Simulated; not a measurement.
Reactions of `N[SiH2]N`.

Calculated with an electronic-structure code (gas phase, PBE0-D4/def2-TZVP geometries, no zero-point term in ΔE). CCSD(T)/CBS adds triple-zeta CCSD(T) − MP2 to the extrapolated MP2 energy (def2 sets, frozen cores). Small cases extrapolate CCSD(T) itself. Double bonds are as drawn, so ΔE can hold a change between cis and trans. DFT in def2-TZVPP. B3LYP here is the variant with VWN-RPA as its local correlation; programs differ in this. No spin–orbit coupling; open shells (•) take unrestricted orbitals. Spin–orbit coupling would lower the free atoms: a little for Si. Bonds to Ge are less sure, by a few kJ/mol each and by 10 to 20 or more in all where they break to atoms, as the def2 sets lack core-valence functions. Scalar relativity is left out up to krypton. One conformer a species, not always the lowest.

```csv
reaction,CCSD(T)/CBS(def2) (kJ/mol)
`N[SiH2]N` + `F[C](F)F`• → `[NH][SiH2]N`• + `FC(F)F`,23
`N[SiH2]N` → `NN` + `[SiH2]`,529
`N[SiH2]N` + `[SiH3]O[CH2][AlH][Cl]` → `N[SiH](N)O[SiH3]` + `[CH3][AlH][Cl]`,?
`N[SiH2]N` + SiH₄ → `N[SiH2][SiH3]` + NH₃,68
`N[SiH2]N` + `BN(B)C` → `BN(C)[SiH2]N` + `BN`,-34
`N[SiH2]N` + `C/N=C\N` → `N/C=N/[SiH2]N` + CH₃NH₂,?
`N[SiH2]N` + `[NH2][GeH2][NH2]` → `N[SiH2][NH][GeH2][NH2]` + NH₃,-16
`N[SiH2]N` → 6 H• + 2 N• + Si•,3005
`N[SiH2]N` + `[SiH3]C1O[SiH2]1` → `N[SiH2]C1O[SiH2]1` + `N[SiH3]`,?
`N[SiH2]N` → H• + `[NH][SiH2]N`•,500
```

Question: Fill in the missing values. (Best estimate.)

Answer: the program gave: `N[SiH2]N` + `[SiH3]O[CH2][AlH][Cl]` → `N[SiH](N)O[SiH3]` + `[CH3][AlH][Cl]`: -253.3 kJ/mol; `N[SiH2]N` + `C/N=C\N` → `N/C=N/[SiH2]N` + CH₃NH₂: +11.4 kJ/mol; `N[SiH2]N` + `[SiH3]C1O[SiH2]1` → `N[SiH2]C1O[SiH2]1` + `N[SiH3]`: +12.7 kJ/mol.

Largest T1 diagnostic: 0.014, for `F[C](F)F`•.

Extrapolated directly: `N[SiH2]N` → `NN` + `[SiH2]`; `N[SiH2]N` + SiH₄ → `N[SiH2][SiH3]` + NH₃; `N[SiH2]N` → 6 H• + 2 N• + Si•; `N[SiH2]N` → H• + `[NH][SiH2]N`•.

Wall-clock times of runs on species here (3 to 14 atoms): PBE0-D4/def2-TZVPP single point (23 runs), 0.25 to 7.5 s each on 2 to 4 threads, plus one NVIDIA H100 GPU for 2 of the runs; PBE0-D4/def2-TZVP vibrational analysis (17 runs), 0.9 s to 10 min each on 2 to 4 threads. They ran on various AMD EPYC, Arm Neoverse and Intel Xeon processors (where recorded). Some hosts and some GPUs were shared with other jobs. The program was a development build.
